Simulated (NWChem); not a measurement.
```json
[
 {"": "A", "SMILES": "O=C1O[SiH2][C@H]1F", "formula": "C2H3FO2Si", "geometry optimised at": "PBE0/def2-SVP"},
 {"": "B", "SMILES": "N#CCB(O)O", "formula": "C2H4BNO2", "geometry optimised at": "B3LYP/6-31G* (spherical d)"},
 {"": "C", "SMILES": "[SiH]1(OC(=C)O1)F", "formula": "C2H3FO2Si", "geometry optimised at": "PBE0/def2-SVP"},
 {"": "D", "SMILES": "O=C1OC[Si@H]1F", "formula": "C2H3FO2Si", "geometry optimised at": "PBE0/def2-SVP"}
]
```

Q: Rank by dipole moment, lowest first, as NWChem gives it at PW6B95/def2-TZVP. Flexible species stand in one conformer each, which need not be the lowest.

A: C (1.59 D), B (2.84 D), D (3.85 D), A (4.33 D)
